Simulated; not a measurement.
Ru(C5H4vinyl)2 (C14H14Ru). Charge 0, multiplicity 3. Geometry PBE0-D4/def2-SVP; atoms count from 1.

```xyz
29

Ru    0.179    0.074    0.080
C    -0.965    2.201    0.658
C    -1.622    2.544    1.893
C    -2.925    2.358    2.189
C     0.436    2.324    0.394
C     0.705    1.943   -0.960
C    -0.507    1.427   -1.503
C    -1.499    1.493   -0.470
H    -0.976    3.007    2.649
H    -3.331    2.663    3.156
H    -3.622    1.908    1.476
H     1.161    2.772    1.075
H     1.655    2.060   -1.480
H    -0.669    1.073   -2.520
H    -2.537    1.185   -0.588
C     1.307   -2.061   -0.504
C     2.021   -2.380   -1.713
C     1.505   -2.943   -2.826
C     1.852   -1.384    0.633
C     0.859   -1.300    1.663
C    -0.363   -1.784    1.112
C    -0.102   -2.150   -0.249
H     3.090   -2.139   -1.699
H     2.135   -3.156   -3.692
H     0.448   -3.214   -2.901
H     2.899   -1.104    0.749
H     1.025   -0.958    2.683
H    -1.316   -1.887    1.628
H    -0.841   -2.572   -0.930
```

In the def2 sets Ru takes a core potential; there is no spin–orbit coupling. At PBE0-D4/def2-SVP a singlet of charge 0 lies 2.22 eV below the triplet, each at its own geometry.

Estimate the Mulliken populations from the PBE0/def2-SVP orbitals of the program.


```json
{"atom": "Ru1", "charge (e)": "-0.17", "spin (α − β)": "1.57", "d electrons": "7.07"}
{"atom": "C2", "charge (e)": "0.02", "spin (α − β)": "0.27", "d electrons": "–"}
{"atom": "C3", "charge (e)": "-0.01", "spin (α − β)": "-0.14", "d electrons": "–"}
{"atom": "C4", "charge (e)": "-0.09", "spin (α − β)": "0.27", "d electrons": "–"}
{"atom": "C5", "charge (e)": "-0.06", "spin (α − β)": "-0.09", "d electrons": "–"}
{"atom": "C6", "charge (e)": "-0.01", "spin (α − β)": "0.02", "d electrons": "–"}
{"atom": "C7", "charge (e)": "-0.01", "spin (α − β)": "0.00", "d electrons": "–"}
{"atom": "C8", "charge (e)": "-0.05", "spin (α − β)": "-0.09", "d electrons": "–"}
{"atom": "H9", "charge (e)": "0.01", "spin (α − β)": "0.01", "d electrons": "–"}
{"atom": "H10", "charge (e)": "0.05", "spin (α − β)": "-0.01", "d electrons": "–"}
{"atom": "H11", "charge (e)": "0.04", "spin (α − β)": "-0.01", "d electrons": "–"}
{"atom": "H12", "charge (e)": "0.04", "spin (α − β)": "0.00", "d electrons": "–"}
{"atom": "H13", "charge (e)": "0.05", "spin (α − β)": "0.00", "d electrons": "–"}
{"atom": "H14", "charge (e)": "0.06", "spin (α − β)": "0.00", "d electrons": "–"}
{"atom": "H15", "charge (e)": "0.04", "spin (α − β)": "0.00", "d electrons": "–"}
{"atom": "C16", "charge (e)": "0.02", "spin (α − β)": "0.27", "d electrons": "–"}
{"atom": "C17", "charge (e)": "-0.01", "spin (α − β)": "-0.14", "d electrons": "–"}
{"atom": "C18", "charge (e)": "-0.09", "spin (α − β)": "0.27", "d electrons": "–"}
{"atom": "C19", "charge (e)": "-0.06", "spin (α − β)": "-0.09", "d electrons": "–"}
{"atom": "C20", "charge (e)": "-0.01", "spin (α − β)": "0.02", "d electrons": "–"}
{"atom": "C21", "charge (e)": "-0.01", "spin (α − β)": "0.00", "d electrons": "–"}
{"atom": "C22", "charge (e)": "-0.05", "spin (α − β)": "-0.09", "d electrons": "–"}
{"atom": "H23", "charge (e)": "0.01", "spin (α − β)": "0.01", "d electrons": "–"}
{"atom": "H24", "charge (e)": "0.05", "spin (α − β)": "-0.01", "d electrons": "–"}
{"atom": "H25", "charge (e)": "0.04", "spin (α − β)": "-0.01", "d electrons": "–"}
{"atom": "H26", "charge (e)": "0.04", "spin (α − β)": "0.00", "d electrons": "–"}
{"atom": "H27", "charge (e)": "0.05", "spin (α − β)": "0.00", "d electrons": "–"}
{"atom": "H28", "charge (e)": "0.06", "spin (α − β)": "0.00", "d electrons": "–"}
{"atom": "H29", "charge (e)": "0.04", "spin (α − β)": "0.00", "d electrons": "–"}
```
Mulliken values depend strongly on the basis.

Where does the spin sit?

Summed by element: Ru 1.57, C 0.46, H -0.03, of 2 unpaired in all. Largest on single atoms: Ru1 1.57, C4 0.27, C18 0.27.

And the Mayer bond orders between heavy atoms (over 0.3)?

Ru1–C5 0.44 (2.29 Å); Ru1–C6 0.47 (2.20 Å); Ru1–C7 0.47 (2.19 Å); Ru1–C8 0.47 (2.27 Å); Ru1–C19 0.44 (2.29 Å); Ru1–C20 0.47 (2.20 Å); Ru1–C21 0.47 (2.19 Å); Ru1–C22 0.47 (2.27 Å); C2–C3 1.20 (1.44 Å); C2–C5 1.14 (1.43 Å); C2–C8 1.12 (1.44 Å); C3–C4 1.82 (1.35 Å); C5–C6 1.09 (1.43 Å); C6–C7 1.11 (1.42 Å); C7–C8 1.09 (1.43 Å); C16–C17 1.20 (1.44 Å); C16–C19 1.14 (1.43 Å); C16–C22 1.12 (1.44 Å); C17–C18 1.82 (1.35 Å); C19–C20 1.09 (1.43 Å); C20–C21 1.11 (1.42 Å); C21–C22 1.09 (1.43 Å).
